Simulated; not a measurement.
Cost and result for the atomization energy of C2H8OSn, SMILES `C[CH](O)[SnH3]` (12 atoms, 11 bonds).

Z-matrix (Å, degrees):
```
C
C 1 1.514
H 1 1.093 2 111.2
H 1 1.098 2 110.7 3 119.2
H 1 1.093 2 111.4 3 -121.0
O 2 1.419 1 112.2 3 -179.9
Sn 2 2.169 1 112.7 3 61.8
H 2 1.099 1 109.4 3 -57.1
H 6 0.963 2 108.5 1 55.5
H 7 1.708 2 108.9 1 57.7
H 7 1.706 2 110.5 1 178.8
H 7 1.713 2 109.1 1 -61.1
```

Total charge 0; spin multiplicity 1. Correlated methods include outer-core shells of Sn, which these sets cover unevenly. Sn takes the def2 core potential. The geometry is a stationary point of PBE0-D4/def2-TZVP. It is one conformer, not always the lowest. Program: an electronic-structure code. All runs use 4 threads of an Arm Neoverse V2 on a shared host. Times are those of one run each, without the atoms' runs, and a repeat can differ threefold. Electronic energies, without spin–orbit coupling; frozen cores. CCSD(T)/CBS adds CCSD(T) − MP2 in def2-TZVPP to the MP2 limit, and its time is that of the two runs behind it. T1 = 0.012. With those shells the extrapolation isn't a true limit. B3LYP takes the VWN-RPA correlation (the form of Gaussian; ORCA's B3LYP/G).

CCSD(T)/CBS is a level of theory with its own doubt, some kJ/mol a heavy atom from the limit and from the frozen cores, so smaller differences don't rank the functionals.

```json
{"level": "PBE-D4/def2-TZVPP (with forces)", "functions": "255", "wall time": "2.1 s", "atomization (kcal/mol)": "959.0", "difference from CCSD(T)/CBS": "6.0", "per bond": "0.5"}
{"level": "PBE0-D4/def2-TZVPP", "functions": "255", "wall time": "2.4 s", "atomization (kcal/mol)": "945.2", "difference from CCSD(T)/CBS": "-7.8", "per bond": "-0.7"}
{"level": "B3LYP-D4/def2-TZVPP (with forces)", "functions": "255", "wall time": "3.9 s", "atomization (kcal/mol)": "946.2", "difference from CCSD(T)/CBS": "-6.8", "per bond": "-0.6"}
{"level": "r2SCAN-D4/def2-TZVPP (with forces)", "functions": "255", "wall time": "4 s", "atomization (kcal/mol)": "947.5", "difference from CCSD(T)/CBS": "-5.5", "per bond": "-0.5"}
{"level": "B2PLYP/def2-TZVPP", "functions": "255", "wall time": "4.6 s", "atomization (kcal/mol)": "935.2", "difference from CCSD(T)/CBS": "-17.8", "per bond": "-1.6"}
{"level": "ωB97X-V/def2-TZVPP", "functions": "255", "wall time": "7 s", "atomization (kcal/mol)": "952.5", "difference from CCSD(T)/CBS": "-0.5", "per bond": "0.0"}
{"level": "ωB97M-V/def2-TZVPP (with forces)", "functions": "255", "wall time": "10 s", "atomization (kcal/mol)": "949.7", "difference from CCSD(T)/CBS": "-3.3", "per bond": "-0.3"}
{"level": "MP2/def2-QZVPP", "functions": "493", "wall time": "19 s", "atomization (kcal/mol)": "944.4", "difference from CCSD(T)/CBS": "-8.6", "per bond": "-0.8"}
{"level": "CCSD(T)/def2-TZVPP", "functions": "255", "wall time": "3.2 min", "atomization (kcal/mol)": "930.4", "difference from CCSD(T)/CBS": "-22.6", "per bond": "-2.1"}
{"level": "CCSD(T)/CBS(def2)", "functions": "–", "wall time": "3.5 min", "atomization (kcal/mol)": "953.0", "difference from CCSD(T)/CBS": "0.0", "per bond": "0.0"}
```

From PBE to PBE0 (25 % exact exchange), in def2-TZVPP and without D4, the atomization energy moves by −12.9 kcal/mol: exact exchange takes away binding that semilocal exchange gives to molecules. The D4 term adds +8.6 kcal/mol with B3LYP and +4.5 kcal/mol with PBE0; it sums over pairs of atoms, weighted by their polarisabilities, and B3LYP, whose exchange is more repulsive, gets the larger term. In def2-TZVPP, CCSD(T) changes the Hartree–Fock value by +248.8 kcal/mol (the triples alone add +12.7 kcal/mol) and MP2 changes it by +249.5 kcal/mol; breaking electron pairs costs correlation energy, which Hartree–Fock lacks.

Spin–orbit coupling would lower the free Sn atoms strongly, and the atomization energy with them, by more than many differences here. For some Ge, Se and Sn compounds the MP2-based and the directly extrapolated limit differ by 10 to 25 kJ/mol.
